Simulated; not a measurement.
Results of a calculation; reference values are marked as such.
All-electron atom: Rn III in [Xe] 4f14 5d10 6s1.5 6p4.5 (fractional occupations, a model configuration).

Code: a radial shooting solver on a logarithmic mesh with Libxc functionals. Model: Dirac Kohn-Sham, BLYP, spin-unpolarised, spherical densities, point nucleus; open shells are shared between the two j in proportion to 2j + 1.

Energy parts (hartree):
| part | energy |
|---|---|
| total | -23621.0433 |
| kinetic | 28042.3501 |
| electron-nucleus | -60168.9366 |
| Hartree | 8930.4433 |
| exchange-correlation | -424.9001 |

Orbitals (lengths in bohr, moments of r in powers of bohr; <r^-3> diverges for s and p1/2; r(max) is where P^2 peaks):
orbital  occ.  eigenvalue (hartree)      <r>    r(max)  <r^-3>  small-component weight
1s1/2       2             -3619.257  0.01503  0.009112       -                1.09e-01
2s1/2       2             -659.0104  0.06249   0.05362       -                2.54e-02
2p1/2       2             -633.9332  0.05102   0.03889       -                2.55e-02
2p3/2       4             -532.7821  0.06045   0.04707   27710                2.21e-02
3s1/2       2             -162.1522   0.1625    0.1510       -                8.61e-03
3p1/2       2             -150.8124   0.1532    0.1403       -                8.56e-03
3p3/2       4             -127.9342   0.1703    0.1568    6675                7.57e-03
3d3/2       4             -109.5916   0.1475    0.1212    1179                7.46e-03
3d5/2       6             -104.8039   0.1526    0.1257   940.6                7.20e-03
4s1/2       2             -39.21611   0.3564    0.3379       -                3.03e-03
4p1/2       2             -34.22532   0.3563    0.3347       -                2.93e-03
4p3/2       4             -28.47334   0.3916    0.3674    1690                2.55e-03
4d3/2       4             -20.41671   0.3924    0.3569   274.7                2.34e-03
4d5/2       6             -19.34576   0.4034    0.3666   213.8                2.25e-03
4f5/2       6              -8.82803   0.4044    0.3186   49.66                1.90e-03
4f7/2       8              -8.56922   0.4102    0.3229   46.84                1.86e-03
5s1/2       2              -8.13464   0.7690    0.7203       -                8.85e-04
5p1/2       2              -6.32686   0.8109    0.7487       -                7.95e-04
5p3/2       4              -5.12121   0.8949    0.8225   350.9                6.71e-04
5d3/2       4              -2.53411    1.054    0.9201   42.89                4.85e-04
5d5/2       6              -2.37032    1.087    0.9469   32.78                4.58e-04
6s1/2     1.5              -1.49618    1.803     1.626       -                1.83e-04
6p1/2     1.5              -1.04404    2.069     1.824       -                1.37e-04
6p3/2       3              -0.88035    2.315     2.038   46.54                1.10e-04

The highest occupied level is 6p3/2 at -23.956 eV. Summed over all electrons, <r^2> = 56.76 bohr^2, which gives a Langevin (diamagnetic) susceptibility term of -45 x 10^-6 cm^3/mol. The density falls to 0.001 e/bohr^3 at r = 4.06 bohr.

Timing: the calculation behind this took 0.21 s of wall time on one thread (processor not recorded).
